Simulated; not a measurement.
Species: Am. Configuration: [Rn] 5f7 7s2.

All-electron calculation, Dirac Kohn-Sham, BLYP, spin-unpolarised, spherical densities, point nucleus; open shells are shared between the two j in proportion to 2j + 1; speed of light set to 13703.6 atomic units (100 times the physical value, a model run). Program: a radial shooting solver on a logarithmic mesh with Libxc functionals.

Energy parts (hartree):
total: -27701.2446
kinetic: 27697.1483
electron-nucleus: -65725.5519
Hartree: 10787.0708
exchange-correlation: -459.9118

Orbitals (lengths in bohr, moments of r in powers of bohr; r(90%) holds 90 % of the orbital's charge):
1s1/2: occ. 2; eigenvalue (hartree) -3946.487; r(90%) 0.0283; small-component weight 1.19e-05
2s1/2: occ. 2; eigenvalue (hartree) -688.8112; r(90%) 0.102; small-component weight 2.68e-06
2p1/2: occ. 2; eigenvalue (hartree) -667.1884; r(90%) 0.0903; small-component weight 2.69e-06
2p3/2: occ. 4; eigenvalue (hartree) -667.1768; r(90%) 0.0903; small-component weight 2.69e-06
3s1/2: occ. 2; eigenvalue (hartree) -175.2542; r(90%) 0.240; small-component weight 9.35e-07
3p1/2: occ. 2; eigenvalue (hartree) -164.5984; r(90%) 0.233; small-component weight 9.32e-07
3p3/2: occ. 4; eigenvalue (hartree) -164.5957; r(90%) 0.233; small-component weight 9.32e-07
3d3/2: occ. 4; eigenvalue (hartree) -144.6780; r(90%) 0.208; small-component weight 9.25e-07
3d5/2: occ. 6; eigenvalue (hartree) -144.6773; r(90%) 0.208; small-component weight 9.25e-07
4s1/2: occ. 2; eigenvalue (hartree) -44.79561; r(90%) 0.498; small-component weight 3.39e-07
4p1/2: occ. 2; eigenvalue (hartree) -39.82050; r(90%) 0.502; small-component weight 3.30e-07
4p3/2: occ. 4; eigenvalue (hartree) -39.81982; r(90%) 0.502; small-component weight 3.30e-07
4d3/2: occ. 4; eigenvalue (hartree) -30.52606; r(90%) 0.507; small-component weight 3.10e-07
4d5/2: occ. 6; eigenvalue (hartree) -30.52588; r(90%) 0.507; small-component weight 3.10e-07
4f5/2: occ. 6; eigenvalue (hartree) -17.60253; r(90%) 0.505; small-component weight 2.79e-07
4f7/2: occ. 8; eigenvalue (hartree) -17.60247; r(90%) 0.505; small-component weight 2.79e-07
5s1/2: occ. 2; eigenvalue (hartree) -9.66159; r(90%) 1.01; small-component weight 1.11e-07
5p1/2: occ. 2; eigenvalue (hartree) -7.69735; r(90%) 1.06; small-component weight 1.02e-07
5p3/2: occ. 4; eigenvalue (hartree) -7.69718; r(90%) 1.06; small-component weight 1.02e-07
5d3/2: occ. 4; eigenvalue (hartree) -4.24599; r(90%) 1.20; small-component weight 8.30e-08
5d5/2: occ. 6; eigenvalue (hartree) -4.24596; r(90%) 1.20; small-component weight 8.30e-08
5f5/2: occ. 3; eigenvalue (hartree) -0.32930; r(90%) 1.93; small-component weight 4.24e-08
5f7/2: occ. 4; eigenvalue (hartree) -0.32930; r(90%) 1.93; small-component weight 4.24e-08
6s1/2: occ. 2; eigenvalue (hartree) -1.30520; r(90%) 2.33; small-component weight 2.39e-08
6p1/2: occ. 2; eigenvalue (hartree) -0.77608; r(90%) 2.69; small-component weight 1.83e-08
6p3/2: occ. 4; eigenvalue (hartree) -0.77605; r(90%) 2.69; small-component weight 1.83e-08
6d3/2: occ. 0; eigenvalue (hartree) -0.09123; r(90%) 5.15; small-component weight 6.11e-09
6d5/2: occ. 0; eigenvalue (hartree) -0.09123; r(90%) 5.15; small-component weight 6.11e-09
7s1/2: occ. 2; eigenvalue (hartree) -0.11335; r(90%) 7.01; small-component weight 2.50e-09
7p1/2: occ. 0; eigenvalue (hartree) -0.04298; r(90%) 9.68; small-component weight 1.29e-09
7p3/2: occ. 0; eigenvalue (hartree) -0.04297; r(90%) 9.68; small-component weight 1.29e-09

The highest occupied level is 7s1/2 at -3.084 eV. The density falls to 0.001 e/bohr^3 at r = 5.47 bohr.

The run behind this took 0.29 s of wall time on one thread (processor not recorded).
